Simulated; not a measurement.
Po4+, configuration [Hg] (the NIST ground configuration). Method: Dirac Kohn-Sham, PBEsol, spin-unpolarised, spherical densities, finite nucleus; Fermi nuclear charge, rms radius 5.5628 fm; computed with a radial shooting solver on a logarithmic mesh with Libxc functionals.

Unscreened Slater integrals over Kohn-Sham orbitals (eV). Large and small components are both included. Empty in this configuration: 6p1/2.

F0(6s1/2,6s1/2): 13.009
F0(6s1/2,5d5/2): 15.175
G2(6s1/2,5d5/2): 3.2454
F0(6s1/2,5d3/2): 15.270
G2(6s1/2,5d3/2): 2.9708
F0(6s1/2,5p3/2): 15.761
G1(6s1/2,5p3/2): 1.4768
F0(6s1/2,6p1/2): 12.194
G1(6s1/2,6p1/2): 8.3285
F0(5d5/2,5d5/2): 20.915
F2(5d5/2,5d5/2): 11.030
F4(5d5/2,5d5/2): 7.4172
F0(5d5/2,5d3/2): 21.235
F2(5d5/2,5d3/2): 11.187
G2(5d5/2,5d3/2): 11.166
G4(5d5/2,5d3/2): 7.5117
F0(5d5/2,5p3/2): 22.955
F2(5d5/2,5p3/2): 11.820
G1(5d5/2,5p3/2): 14.636
G3(5d5/2,5p3/2): 9.1475
F0(5d5/2,6p1/2): 13.791
G3(5d5/2,6p1/2): 1.9740
F0(5d3/2,5d3/2): 21.573
F2(5d3/2,5d3/2): 11.373
F0(5d3/2,5p3/2): 23.401
F2(5d3/2,5p3/2): 12.173
G1(5d3/2,5p3/2): 15.270
G3(5d3/2,5p3/2): 9.5485
F0(5d3/2,6p1/2): 13.862
G1(5d3/2,6p1/2): 2.1274
F0(5p3/2,5p3/2): 25.866
F2(5p3/2,5p3/2): 13.956
F0(5p3/2,6p1/2): 14.228
G2(5p3/2,6p1/2): 1.0236
F0(6p1/2,6p1/2): 11.549

Timing: the run behind this took 0.16 s of wall time on one thread (processor not recorded).
